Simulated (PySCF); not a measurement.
Bonds (- single, = double, # triple, : aromatic): C1=C2, C2-O3, O3-Si4, Si4-N5, Si4-O6, Si4-Si7. C1 carries H8, H9; C2 carries H10; N5 carries H11, H12; O6 carries H13; Si7 carries H14, H15, H16. Stereochemistry as in C=CO[Si@](N)(O)[SiH3]. H8 is cis to O3; H9 is trans to O3.

- geometry from GFN2-xTB
- shieldings: GIAO PBE0/pcSseg-1
- code: PySCF 2.14.0 with density-fitted response routines
- single conformer, one averaged value for each set of equivalent atoms, non-relativistic, no solvent model

References, each an isolated molecule treated in the same way: TMS for ¹³C (σ = 186.93 ppm), ¹H (σ = 31.72 ppm), ²⁹Si (σ = 349.16 ppm); H2O for ¹⁷O (σ = 336.08 ppm); ¹⁵N (σ = 267.73 ppm) against NH3.

```tsv
atoms	nucleus	count	δ (ppm)
H8	¹H	1	4.59
N5	¹⁵N	1	36.1
H13	¹H	1	?
C1	¹³C	1	?
H11/H12	¹H	2	0.55
Si4	²⁹Si	1	-27.7
H9	¹H	1	?
O3	¹⁷O	1	?
Si7	²⁹Si	1	-125.6
O6	¹⁷O	1	77.0
C2	¹³C	1	155.2
H10	¹H	1	6.57
H14/H15/H16	¹H	3	3.36
```

Complete the table.

Results:


- C1: 96.2 ppm, β carbon of an enol-ether or enamine type C=C; the O or N lone pair pushes π density onto this β carbon and shields it
- H9: 4.33 ppm, hydrogen on a β carbon of an enol-ether or enamine type C=C; lone-pair donation from O or N shields it, upfield of ordinary alkene protons
- H13: 2.52 ppm, hydrogen on an oxygen bonded to Si; labile proton, position sensitive to the medium
- O3: 160.0 ppm, oxygen bonded to C, Si

OH and NH positions are those of a molecule without intermolecular hydrogen bonds; in solution they move with solvent, concentration and temperature, and exchange usually removes their couplings. Shifts are as computed. Against solution values, carbons near 30 ppm lie about +3 ppm off and those near 130 ppm about +5 ppm. Of 1211 compounds with measured shifts, 218 miss one by over three times the rms of a fit or turn the order of signals round; such compounds aren't used in these exercises. Experimental scales use liquid or dissolved standards, which lie at an offset from isolated NH3 (liquid NH3: subtract about 20 ppm) and H2O (liquid H2O: subtract about 36 ppm).

Cost: the PBE0/pcSseg-1 NMR shielding run behind this (16 atoms in its input) needed 32 s on one thread of Arm Neoverse V1, with a peak memory of 0.82 GiB. The host was shared with other jobs, which can slow a run.
